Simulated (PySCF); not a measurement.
HF3Si (SMILES F[SiH](F)F), singlet, at a GFN2-xTB geometry; HF/6-31G, TDA (PySCF).

This input is right and runs as meant.

Here is a job for PySCF.
```python
from pyscf import gto, scf, tdscf

mol = gto.Mole()
mol.atom = '''
    Si    0.06539860   -0.10066120    0.34747042
    F    -0.34845040    1.41762779    0.20424052
    F     1.31445411   -0.28651835   -0.60242681
    F    -1.10322320   -0.91990190   -0.33087686
    H     0.31939493   -0.49161106    1.69698253
'''
mol.basis = '6-31g'
mol.verbose = 4
mol.build()

mf = scf.RHF(mol)
mf.kernel()
td = mf.TDA()
td.nstates = 5
td.kernel()
td.analyze()
```

It converges to -587.83899 Eh.

Edit:
```diff
 '''
-mol.basis = '6-31g'
+mol.basis = 'sto-3g'
 mol.build()
```

**Question.** What happens when this is run?

**Answer.** A minimal basis was used for excited states. The run ends without an error and gives excitation energies of 12.87, 12.95, 12.95, 13.20, 13.20 eV, where the correct input gives 13.21, 13.21, 13.93, 14.12, 14.12 eV.

Edit:
```diff
 mf.kernel()
-td = mf.TDA()
+td = mf.TDDFT_TDA()
 td.nstates = 5
```

**Question.** Predict the outcome of the edited job.

**Answer.** The class name is misspelt. The run stops with an error: `AttributeError: 'RHF' object has no attribute 'TDDFT_TDA'`.

Edit:
```diff
 mf = scf.RHF(mol)
+mf.max_cycle = 2
 mf.kernel()
```

**Question.** What happens when this is run?

**Answer.** The response ran on an unconverged SCF. The run doesn't converge: `WARN: Ground state SCF is not converged`.
